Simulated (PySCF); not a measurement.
The multiplicity was assumed; other spin states weren't computed.

Excitations are Tamm–Dancoff values on a coarser integration grid. The basis has no diffuse functions, so Rydberg states are missing or too high.

## Al4O6 (charge 0, multiplicity 1)

Calculation: PySCF with ωB97X-D3(BJ)/def2-SVP // B3LYP-D3(BJ)/def2-SVP.

- HOMO = -10.42 eV
- dipole moment = 0.00 D
- LUMO = -1.00 eV
- HOMO–LUMO gap = 9.42 eV
- S1 excitation (TDA) = 4.52 eV
- S1 oscillator strength = 0.000
- total energy = -38669.72 eV
- cost = roughly 13 core-minutes

Bonded distances (Å): Al1–Al2 2.703, Al1–Al3 2.703, Al1–Al4 2.703, Al1–O5 1.739, Al1–O6 1.739, Al1–O7 1.739, Al2–Al3 2.703, Al2–Al4 2.703, Al2–O5 1.739, Al2–O9 1.739, Al2–O10 1.739, Al3–Al4 2.703, Al3–O6 1.739, Al3–O8 1.739, Al3–O10 1.739, Al4–O7 1.739, Al4–O8 1.739, Al4–O9 1.739. Angles (°): Al2–Al1–Al3 60.0, Al2–Al1–Al4 60.0, Al2–Al1–O5 39.0, Al2–Al1–O6 93.2, Al2–Al1–O7 93.2, Al3–Al1–Al4 60.0, Al3–Al1–O5 93.2, Al3–Al1–O6 39.0, Al3–Al1–O7 93.2, Al4–Al1–O5 93.2, Al4–Al1–O6 93.2, Al4–Al1–O7 39.0, O5–Al1–O6 112.9, O5–Al1–O7 112.9, O6–Al1–O7 112.9, Al1–Al2–Al3 60.0, Al1–Al2–Al4 60.0, Al1–Al2–O5 39.0, Al1–Al2–O9 93.2, Al1–Al2–O10 93.2, Al3–Al2–Al4 60.0, Al3–Al2–O5 93.2, Al3–Al2–O9 93.2, Al3–Al2–O10 39.0, Al4–Al2–O5 93.2, Al4–Al2–O9 39.0, Al4–Al2–O10 93.2, O5–Al2–O9 112.9, O5–Al2–O10 112.9, O9–Al2–O10 112.9, Al1–Al3–Al2 60.0, Al1–Al3–Al4 60.0, Al1–Al3–O6 39.0, Al1–Al3–O8 93.2, Al1–Al3–O10 93.2, Al2–Al3–Al4 60.0, Al2–Al3–O6 93.2, Al2–Al3–O8 93.2, Al2–Al3–O10 39.0, Al4–Al3–O6 93.2, Al4–Al3–O8 39.0, Al4–Al3–O10 93.2, O6–Al3–O8 112.9, O6–Al3–O10 112.9, O8–Al3–O10 112.9, Al1–Al4–Al2 60.0, Al1–Al4–Al3 60.0, Al1–Al4–O7 39.0, Al1–Al4–O8 93.2, Al1–Al4–O9 93.2, Al2–Al4–Al3 60.0, Al2–Al4–O7 93.2, Al2–Al4–O8 93.2, Al2–Al4–O9 39.0, Al3–Al4–O7 93.2, Al3–Al4–O8 39.0, Al3–Al4–O9 93.2, O7–Al4–O8 112.9, O7–Al4–O9 112.9, O8–Al4–O9 112.9, Al1–O5–Al2 102.0, Al1–O6–Al3 102.0, Al1–O7–Al4 102.0, Al3–O8–Al4 102.0, Al2–O9–Al4 102.0, Al2–O10–Al3 102.0.
Charge 0, spin multiplicity 1.
